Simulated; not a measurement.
Cost and result up the ladder for cis-Ru(SnCl3)2(CO)4 (Sn₂RuC₄Cl₆O₄) (17 atoms). The state is a singlet with charge 0. Geometry: PBE-D4/def2-SVP.

```tsv
atom	x (Å)	y (Å)	z (Å)
C1	0.135	-2.460	0.626
C2	-2.141	-1.216	-0.649
C3	0.488	-0.887	-1.744
C4	-1.022	-0.084	1.734
Cl5	-1.816	3.302	0.698
Cl6	0.959	2.835	-1.925
Cl7	-2.554	1.690	-2.620
Cl8	2.664	-1.154	2.761
Cl9	3.801	0.059	-0.627
Cl10	1.936	2.399	1.775
O11	0.413	-3.517	0.983
O12	-3.177	-1.559	-1.012
O13	0.997	-0.992	-2.769
O14	-1.390	0.280	2.761
Ru15	-0.384	-0.700	-0.006
Sn16	-0.914	1.808	-0.900
Sn17	2.007	0.194	0.913
```

The program on 2 threads of AMD EPYC 7R13 on a shared host and a share (18 GiB) of an NVIDIA H100 80GB HBM3. Times are rough, and most runs start from the orbitals of an earlier one. PBE0-D4/def2-TZVP serves as the yardstick here, not as an exact answer. Differences are given only for rows in sets of like size (and for xTB, whose basis is part of the method), since another set adds its own error. Binding counts from free atoms at the same level (C triplet, Cl doublet, O triplet, Ru quintet, Sn triplet; other spins of the atoms weren't run), without zero-point energy or a counterpoise term.

In the def2 sets Ru, Sn take a core potential; there is no spin–orbit coupling. Correlated methods freeze 46 core orbitals; core or outer-core shells of Ru, Sn are correlated, in sets that lack core-valence functions. The rows differ in basis, and correlated rows in double-zeta sets carry the largest basis error. Single mean-field runs in def2-TZVP are fitted with def2-universal-jkfit. No other spin state of charge 0 was run. Another isomer (singlet) lies 0.13 eV lower at PBE0-D4/def2-TZVP; other spin states weren't run for this one.

Correlated methods converge slowly with the basis, most of all in double-zeta sets.

```tsv
level	functions	wall time	binding energy per atom (eV)	difference from PBE0-D4/def2-TZVP (eV)	remarks
PBE-D4/def2-SVP	303	2.5 s	4.86	–	–
MP2/def2-SVP	303	3.2 s	4.59	–	test for broken spin undecided
LDA (SPW92)/def2-TZVP	610	3.4 s	5.46	0.92	–
PBE0-D4/def2-TZVP	610	3.8 s	4.54	0.00	–
PBE0-D4/def2-SVP	303	4.4 s	4.58	–	–
PBE-D4/def2-TZVP (with forces)	610	4.4 s	4.80	0.26	–
r2SCAN-D4/def2-TZVP	610	4.7 s	4.60	0.06	–
RPA@PBE/def2-SVP	303	4.9 s	3.96	–	–
```
